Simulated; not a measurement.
`[GeH3][GeH2][GeH2][GeH3]` + `CF` → `F[CH2][GeH2][GeH3]` + `[GeH3][GeH3]`  (formal exchange of groups at a Ge–Ge bond)

Gas-phase electronic energies from the program, PBE0-D4/def2-TZVP geometries. CCSD(T)/CBS is the MP2 limit (def2-TZVPP, def2-QZVPP) plus CCSD(T) − MP2 in def2-TZVPP, frozen cores. This one scheme is used for every species. DFT in def2-TZVPP. B3LYP here is the variant with VWN-RPA as its local correlation; programs differ in this. For Ge outer-core shells are correlated without core-valence functions, which leaves a few kJ/mol of doubt a bond. Scalar relativity is left out up to krypton. One conformer a species, not always the lowest.

| level | ΔE (kJ/mol) | difference from CCSD(T)/CBS |
| --- | --- | --- |
| r2SCAN-D4 | 72.0 | -3.5 |
| PBE0-D4 | 77.1 | 1.6 |
| B3LYP-D4 | 74.1 | -1.4 |
| ωB97X-V | 67.8 | -7.7 |
| HF/def2-TZVPP | 67.4 | -8.1 |
| SCS-MP2/def2-TZVPP | 73.7 | -1.8 |
| CCSD/def2-TZVPP | 72.7 | -2.8 |
| MP2/def2-QZVPP | 79.3 | 3.8 |
| SCS-MP2/def2-QZVPP | 73.7 | -1.8 |
| CCSD/CBS(def2) | 74.6 | -0.9 |
| CCSD(T)/CBS | 75.5 | 0 |

Largest T1 diagnostic among the species: 0.012.

The D4 term adds +7.7 kJ/mol with B3LYP and +4.7 kJ/mol with PBE0; it sums over pairs of atoms, weighted by their polarisabilities, and B3LYP, whose exchange is more repulsive, gets the larger term. From PBE to PBE0 (25 % exact exchange), in def2-TZVPP and without D4, ΔE moves by +3.3 kJ/mol.

CCSD(T)/CBS has its own doubt, a few kJ/mol and more with outer-core shells, so smaller differences from it don't rank the levels.

Wall-clock times of runs on species here (5 to 14 atoms): CCSD(T)/def2-TZVPP single point (4 runs), 1.5 to 14 s each on 2 to 3 threads, plus one NVIDIA H100 GPU for 3 of the runs; PBE0-D4/def2-TZVP vibrational analysis (3 runs), 7.5 s to 2.9 min each on 2 to 3 threads, plus one NVIDIA H100 GPU for one of the runs. The processor was AMD EPYC 7R13 (where recorded). Some hosts and some GPUs were shared, so the times are rough. The program was a development build.
